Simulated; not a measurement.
Start from `BC[SiH](N)Cl` and change one atom or group to get `N[SiH2]C[SiH](N)Cl`.

PBE0-D4/def2-TZVP geometries, multiplicity 1. Each molecule was computed in one conformer, which needn't be the lowest.

| property | `BC[SiH](N)Cl` |
| --- | --- |
| HOMO–LUMO gap (B3LYP/def2-TZVPP) / eV | 6.25 |
| LUMO energy (PBE0/def2-TZVPP) / eV | -1.29 |
| LUMO energy (B3LYP/def2-TZVPP) / eV | -1.50 |
| LUMO energy (PBE/def2-TZVPP) / eV | -2.28 |
| size of the dipole moment (B3LYP/def2-TZVPP) / D | 2.65 |
| HOMO energy (PBE0/def2-TZVPP) / eV | -8.01 |

Question: What does the change do to each property? (Estimate.)

Answer: The calculation gave: 
```json
{"property": "HOMO–LUMO gap (B3LYP/def2-TZVPP) / eV", "`N[SiH2]C[SiH](N)Cl`": "7.50", "shift": "1.25"}
{"property": "LUMO energy (PBE0/def2-TZVPP) / eV", "`N[SiH2]C[SiH](N)Cl`": "0.40", "shift": "1.69"}
{"property": "LUMO energy (B3LYP/def2-TZVPP) / eV", "`N[SiH2]C[SiH](N)Cl`": "0.15", "shift": "1.65"}
{"property": "LUMO energy (PBE/def2-TZVPP) / eV", "`N[SiH2]C[SiH](N)Cl`": "-0.42", "shift": "1.86"}
{"property": "size of the dipole moment (B3LYP/def2-TZVPP) / D", "`N[SiH2]C[SiH](N)Cl`": "1.82", "shift": "-0.83"}
{"property": "HOMO energy (PBE0/def2-TZVPP) / eV", "`N[SiH2]C[SiH](N)Cl`": "-7.59", "shift": "0.42"}
```

With PBE0 the HOMO rises by 0.42 eV and the LUMO rises by 1.69 eV, so the gap widens by about 1.27 eV. PBE moves the HOMO by 0.40 eV and ωB97M-V by 0.44 eV. Dipoles are sizes alone; their direction can turn.

B3LYP here is the variant with VWN-RPA as its local correlation; programs differ in this.

Positive LUMOs are unbound, so they and the gaps depend on the basis.

Wall-clock times of runs on species here (12 to 15 atoms): PBE0-D4/def2-TZVPP single point (2 runs), 3.2 to 5 s each on 2 to 4 threads, plus one NVIDIA H100 GPU for one of the runs; PBE0-D4/def2-TZVP relaxation (2 runs), 58 to 72 s each on 2 to 4 threads, plus one NVIDIA H100 GPU for one of the runs. They ran on AMD EPYC 7R13 or Arm Neoverse V2. The hosts and some GPUs were shared, so the times are rough. The program was a development build.
